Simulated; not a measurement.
# Abstraction of Cl: CHBr2Cl + Si(CH3)(SiH3)Cl → CHBr2 + Si(CH3)(SiH3)Cl2

Species: CHBr2Cl (chlorodibromomethane) `ClC(Br)Br`, singlet; Si(CH3)(SiH3)Cl, doublet; CHBr2 `Br[CH]Br`, doublet; Si(CH3)(SiH3)Cl2, singlet. A radical takes Cl: the energy is the difference in strength between the C–Cl bond broken and the Si–Cl bond made.

Shapes, held fixed at every level: PBE0-D4/def2-TZVP. Programs: an electronic-structure code. The zero-point and thermal change to 298 K, harmonic and unscaled (PBE0-D4/def2-TZVP), is -3.3 kJ/mol.

```csv
level,kind,ΔH(298 K) (kJ/mol),less CCSD(T)/def2-TZVPP
HF/def2-SVP,Hartree–Fock,-186.6,-36.2
SPW92/def2-TZVPP,LDA,-130.5,+19.9
B3LYP-D4/def2-TZVPP,global hybrid,-151.0,-0.6
BHLYP-D4/def2-TZVPP,global hybrid,-165.3,-14.9
MP2/def2-SVP,perturbation theory,-141.5,+8.9
CCSD/def2-SVP,coupled cluster or CI,-152.8,-2.4
CCSD(T)/def2-TZVPP,coupled cluster or CI,-150.4,0.0
```

The highest level, CCSD(T)/def2-TZVPP, gives ΔH(298 K) = -150.4 kJ/mol; the levels span -186.6 to -130.5. The column of differences is taken from that level and isn't an error. No measured value is set beside it here. Open shells run unrestricted unless RO is named. Relativity is left out for Br unless named. Correlated rows may include outer-core shells of Br, which these sets cover unevenly.

Run times: 24 timed runs behind this (inputs of 4 to 11 atoms) took 0.95 s to 19 min of wall time each (median 7.3 s), on 2 to 4 threads of Arm Neoverse V1 or Arm Neoverse V2 (where recorded). Some hosts were shared with other jobs. The program was a development build.
